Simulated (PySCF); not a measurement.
**Simulated characterisation data**

PySCF 2.14.0 with density-fitted response routines calculation with σ from GIAO-PBE0/pcSseg-1 and GFN2-xTB geometry; gas phase, a single conformation, fast rotation and ring inversion assumed for equivalent nuclei, non-relativistic Hamiltonian.

δ = σ(ref) − σ, references computed at the same level: 1H (σref 31.72), 13C (σref 186.93) against TMS. Where no couplings were computed, multiplicities follow the n + 1 count of equivalent neighbours, and m marks all less simple cases (inequivalent or close neighbours, rings, F or P nearby). Shifts are as computed. Against solution values, carbons near 30 ppm lie about +3 ppm off and those near 130 ppm about +5 ppm; carbons on Cl a further +6 ppm. Of 1309 compounds with measured shifts, 239 miss one by over three times the rms of a fit or turn the order of signals round; such compounds aren't used in these exercises. Carbons bonded to Cl come out too deshielded. OH and NH positions are gas-phase values without hydrogen bonding to other molecules.

Compound 1 (C7H13ClOSi). 1H NMR (600 MHz, computed): δ 5.66 (s, 1H), 5.61 (q, 1H), 4.98 (s, 3H), 1.57 (d, 3H), 1.48 (m, 1H), 0.98 (m, 1H), 0.95 (m, 1H), 0.32 (m, 1H), 0.13 (m, 1H). 13C{1H} NMR (computed): δ 137.7, 136.6, 58.4, 27.0, 17.0, 13.5, 9.3. Structure: SMILES C[C@H](Cl)/C(=C\O[SiH3])C1CC1.

Compound 2 (C5H10N2OSi). 1H NMR (600 MHz, computed): δ 6.09 (d, 1H), 5.47 (m, 1H), 3.97 (s, 3H), 0.69 (br s, 2H), 0.17 (d, 3H). 13C{1H} NMR (computed): δ 148.3 (C), 129.5 (CH), 120.3 (C), 58.1 (CH3), -2.6 (CH3). Structure: `CO/C(C#N)=C/[Si@@H](C)N`.

Compound 3 (C7H13ClOSi). 1H NMR (600 MHz, computed): δ 6.45 (s, 1H), 6.26 (br s, 1H), 5.66 (q, 1H), 5.52 (br s, 1H), 5.10 (s, 3H), 1.94 (s, 3H), 1.63 (d, 3H). 13C{1H} NMR (computed): δ 146.7, 142.9, 135.4, 121.9, 55.0, 26.4, 24.7. Structure: SMILES O(/C=C(/C(=C)C)[C@@H](C)Cl)[SiH3].

Compound 4 (C7H13ClOSi). 1H NMR (600 MHz, computed): δ 10.04 (s, 1H), 5.52 (m, 1H), 5.15 (m, 1H), 2.31 (s, 3H), 2.10 (s, 3H), 1.89 (m, 1H), 0.97 (d, 3H). 13C{1H} NMR (computed): δ 197.2 (CH), 166.1 (C), 148.2 (C), 27.8 (CH), 24.8 (CH3), 22.6 (CH3), 14.4 (CH3). Structure: `CC(C)=C(C=O)[C@H](C)[SiH2]Cl`.

Time and hardware: 4 timed runs behind this (PBE0/pcSseg-1 NMR shielding; inputs of 19 to 23 atoms) took 73 s to 2 min of wall time each, on one thread of Arm Neoverse N1 or Arm Neoverse V1. The hosts were shared with other jobs.
